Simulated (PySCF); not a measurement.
2-bromoethyl ethyl ether, C4H9BrO.
SMILES: `CCOCCBr`

Vertical excitations from PySCF (density fitting, frozen core in the response, grid level 2 and gas phase unless stated; continuum runs use non-equilibrium linear response for the excitations) on a GFN2-xTB geometry. Reference run:

```
                              settings    S1, eV (f)    S2, eV (f)    S3, eV (f)    S4, eV (f)    S5, eV (f)    S6, eV (f)  T1, eV (Tamm–Dancoff)  mean α (au)
PBE0/def2-SVPD, full TDDFT, 6 singlets  6.25 (0.002)  6.34 (0.002)  6.53 (0.002)  7.30 (0.009)  7.59 (0.060)  7.68 (0.079)                   5.59         77.7
```

**Question.** What do these settings give: PBE0/def2-SVPD, IEF-PCM water, full TDDFT, 3 singlets?

**Answer.** 
```json
{"settings": "PBE0/def2-SVPD, IEF-PCM water, full TDDFT, 3 singlets", "S1, eV (f)": "6.30 (0.003)", "S2, eV (f)": "6.42 (0.003)", "S3, eV (f)": "6.47 (0.002)", "S4, eV (f)": "–", "S5, eV (f)": "–", "S6, eV (f)": "–", "T1, eV (Tamm–Dancoff)": "5.72", "mean α (au)": "104.2"}
```

S1 moves by +0.05 eV. States are counted by energy in each run and needn't keep their character from row to row.

**Question.** Which orbital pairs make up S1 in each run, and how does it sit against the orbital gap?

**Answer.** 
| settings | S1 configurations (weight) | S1 (eV) | orbital gap (eV) | S1 − gap (eV) |
| --- | --- | --- | --- | --- |
| PBE0/def2-SVPD, full TDDFT, 6 singlets | H−1→L 0.62, H→L 0.32 | 6.25 | 7.58 | -1.33 |
| PBE0/def2-SVPD, IEF-PCM water, full TDDFT, 3 singlets | H→L 0.73, H−1→L 0.23 | 6.30 | 7.44 | -1.14 |

Geometry: GFN2-xTB, one conformer. Relativistic effects, spin–orbit coupling among them, are left out although an element past zinc is present.

The values belong to the conformer `[CH3:1][CH2:2][O:3][CH2:4][CH2:5][Br:6]`: C1–C2–O3–C4 -73°, C2–O3–C4–C5 -171°, O3–C4–C5–Br6 -179°.

Time and hardware: of two timed runs behind this (TDDFT PBE0/def2-SVPD; inputs of 15 atoms), the shorter needed 30 s of wall time and the longer 31 s, on one thread of Arm Neoverse V2. The hosts were shared, so the times are rough.
